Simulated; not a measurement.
A set of 12 reactions (atomization), with CCSD(T)/CBS values in kJ/mol:

```json
{"reaction": "`C[O][Al]1[CH2][NH]1` → Al• + 2 C• + 6 H• + N• + O•", "ΔE": "4044.2"}
{"reaction": "`CC(=O)I` → 2 C• + 3 H• + I• + O•", "ΔE": "2692.1"}
{"reaction": "`Cl/C=C(/Cl)Br` → Br• + 2 C• + 2 Cl• + H•", "ΔE": "2027.5"}
{"reaction": "`Cl[SiH2]C#C[SiH2]Cl` → 2 C• + 2 Cl• + 4 H• + 2 Si•", "ΔE": "3653.7"}
{"reaction": "`C#CC(=C)[SiH3]` → 4 C• + 6 H• + Si•", "ΔE": "4442.2"}
{"reaction": "`[NH2][InH][OH]` → 4 H• + In• + N• + O•", "ΔE": "2069.0"}
{"reaction": "`CC1(F)C=C1[SiH3]` → 4 C• + F• + 7 H• + Si•", "ΔE": "5061.3"}
{"reaction": "`C[C]([GeH3])=[Se]` → 2 C• + Ge• + 6 H• + Se•", "ΔE": "3305.5"}
{"reaction": "`[OH+]1[AlH2-][OH+][AlH2-]1` → 2 Al• + 6 H• + 2 O•", "ΔE": "3328.6"}
{"reaction": "`FCC(F)Br` → Br• + 2 C• + 2 F• + 3 H•", "ΔE": "2903.3"}
{"reaction": "`[SiH]12[SiH]3[SiH]4[SiH]1[SiH]1[SiH]2[SiH]3[SiH]41` → 8 H• + 8 Si•", "ΔE": "4940.4"}
{"reaction": "`NCB/C=C/F` → B• + 3 C• + F• + 7 H• + N•", "ΔE": "5090.3"}
```

Gas-phase electronic energies from the program, PBE0-D4/def2-TZVP geometries. CCSD(T)/CBS is the MP2 limit (def2-TZVPP, def2-QZVPP) plus CCSD(T) − MP2 in def2-TZVPP, frozen cores. This one scheme is used for every species, atoms too. Double bonds are as drawn, so ΔE can hold a change between cis and trans. Functionals use def2-TZVPP. B3LYP here is the variant with VWN-RPA as its local correlation; programs differ in this. No spin–orbit coupling; open shells (•) take unrestricted orbitals. Spin–orbit coupling would lower the free atoms: a little for Al, B, C, Cl, F, O, Si; clearly for Br, Ge, Se; strongly for I, In. Elements past krypton have def2 core potentials. For Br, Ge, I, In, Se outer-core shells are correlated without core-valence functions, so the limit isn't a true one: a few kJ/mol of doubt a bond, and 10 to 20 or more in all where bonds break to atoms. Scalar relativity is left out up to krypton. Each species was taken in one conformer, which may not be the lowest.

**Question.** Give the mean, mean absolute and largest difference (level minus CCSD(T)/CBS, kJ/mol) for: PBE-D4, r2SCAN-D4, B3LYP-D4, ωB97X-V, ωB97M-V, B2PLYP, PBE0, B3LYP, HF/def2-TZVPP, MP2/def2-TZVPP, SCS-MP2/def2-TZVPP, MP2/def2-QZVPP, SCS-MP2/def2-QZVPP, MP2/CBS(def2). (Best estimate.)

**Answer.** The calculation gave: 
| level | mean | mean absolute | largest |
| --- | --- | --- | --- |
| PBE-D4 | 76.5 | 88.7 | 177.1 |
| r2SCAN-D4 | 12.1 | 23.6 | 43.5 |
| B3LYP-D4 | -16.3 | 26.8 | -68.9 |
| ωB97X-V | 8.1 | 17.6 | 75.4 |
| ωB97M-V | -1.4 | 18.9 | 44.1 |
| B2PLYP | -53.6 | 53.6 | -172.3 |
| PBE0 | -16.1 | 37.5 | -124.5 |
| B3LYP | -58.9 | 60.2 | -226.0 |
| HF/def2-TZVPP | -1038.7 | 1038.7 | -1438.5 |
| MP2/def2-TZVPP | -33.6 | 40.8 | -153.1 |
| SCS-MP2/def2-TZVPP | -61.3 | 61.3 | -178.6 |
| MP2/def2-QZVPP | 28.0 | 39.2 | 73.5 |
| SCS-MP2/def2-QZVPP | 7.4 | 19.8 | -61.1 |
| MP2/CBS(def2) | 70.7 | 70.7 | 104.2 |

The largest T1 diagnostic in the set is 0.018, for Al• (customary mark 0.045).

CCSD(T)/CBS is a level of theory with its own doubt, and the functionals carry their triple-zeta basis error, so these figures describe this set and don't rank the functionals.

Wall-clock times of runs on species here (6 to 16 atoms): PBE-D4/def2-TZVPP single point (12 runs), 1.4 to 4.9 s each on 2 to 4 threads, plus one NVIDIA H100 GPU for one of the runs; B3LYP-D4/def2-TZVPP single point (12 runs), 2.3 to 8.5 s each on 2 to 4 threads, plus one NVIDIA H100 GPU for one of the runs; wB97X-V/def2-TZVPP single point (12 runs), 3.5 to 13 s each on 2 to 4 threads, plus one NVIDIA H100 GPU for one of the runs; wB97M-V/def2-TZVPP single point (12 runs), 4 to 19 s each on 2 to 4 threads, plus one NVIDIA H100 GPU for one of the runs; PBE0-D4/def2-TZVP relaxation (12 runs), 12 to 56 s each on 2 to 4 threads, plus one NVIDIA H100 GPU for 2 of the runs; PBE0-D4/def2-TZVP vibrational analysis (7 runs), 55 s to 4 min each on 2 to 4 threads, plus one NVIDIA H100 GPU for 2 of the runs. They ran on various AMD EPYC, Arm Neoverse and Intel Xeon processors (where recorded). Some hosts and some GPUs were shared, and the program was a development build.
